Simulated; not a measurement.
Charge is removed step by step from the 6p level of Rg, starting from [Rn] 5f14 6d10 7s1. Level of theory: scalar-relativistic Kohn-Sham, PBEsol, spin-unpolarised, spherical densities, point nucleus (a radial shooting solver on a logarithmic mesh with Libxc functionals). At the starting occupation the eigenvalue is -56.104 eV. Estimate the energy to remove one whole electron from this level, the eigenvalue at the end, and how far E(n) bends from a straight line.

Answer. Delta-SCF 61.934 eV; final eigenvalue -68.308 eV; the deviation from the straight line is -1.527 eV at 0.5 electron removed, the largest on the grid computed. Slater's transition state (half an electron removed) gives 61.975 eV. Integrating minus the eigenvalue over the occupation (Janak's theorem) gives 62.052 eV. In this scalar-relativistic scheme the density is built from large components alone, so the theorem holds only approximately. The mean slope of the eigenvalue, de/dn, is 12.2 eV per electron.

Run times: 9 timed runs behind this took 0.24 to 0.32 s of wall time each (median 0.25 s), on one thread (processor not recorded).
